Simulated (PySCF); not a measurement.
**One molecule, a ladder of functionals, a line**

Molecule: `C=[CH][GeH2][CH]=O`, C3H6GeO.

Atom-mapped SMILES (the numbers label the heavy atoms): `[CH2:1]=[CH:2][GeH2:3][CH:4]=[O:5]`. Hydrogens are named by the atom that carries them. Ha(C1) is cis to Ge3; Hb(C1) is trans to Ge3.

GIAO shieldings (ppm, equivalent atoms averaged) in PySCF 2.14.0 with density-fitted response routines on the PBE0-D3(BJ)/def2-SVP geometry, basis pcSseg-2, gas phase, non-relativistic:

| functional | exact exchange (%) | σ(C4) | σ(Ge3) |
| --- | --- | --- | --- |
| BLYP | 0 | -70.6 | 1416.6 |
| BP86 | 0 | -65.5 | 1437.1 |
| PBE | 0 | -66.9 | 1445.7 |
| B3LYP | 20 | -67.2 | 1462.5 |
| PBE0 | 25 | -62.2 | 1501.9 |
| BHandHLYP | 50 | -61.3 | 1529.5 |
| HF | 100 | -48.0 | 1637.8 |

Question: Fit each shielding as a line in the percentage of exact exchange.

Answer: σ(C4) = -68.4 + 0.19 x (rms 2.1 ppm); σ(Ge3) = 1433.5 + 2.04 x (rms 11.5 ppm). The functionals also differ in their semilocal parts, which the line can't hold; Hartree–Fock has no correlation at all.

Question: What does the line predict for mPW1PW91 (25 %), and what does the run give?

Answer: σ(C4): -63.7 predicted, -62.4 computed; σ(Ge3): 1484.5 predicted, 1495.6 computed ppm.

Timing: 8 timed runs behind this (inputs of 11 atoms) took 27 to 57 s of wall time each (median 40 s), on one thread of Arm Neoverse V1. Among them: HF/pcSseg-2 NMR shielding, 27 s; BHandHLYP/pcSseg-2 NMR shielding, 40 s; BLYP/pcSseg-2 NMR shielding, 54 s; BP86/pcSseg-2 NMR shielding, 57 s. This isn't a like-for-like benchmark. The hosts were shared with other jobs.
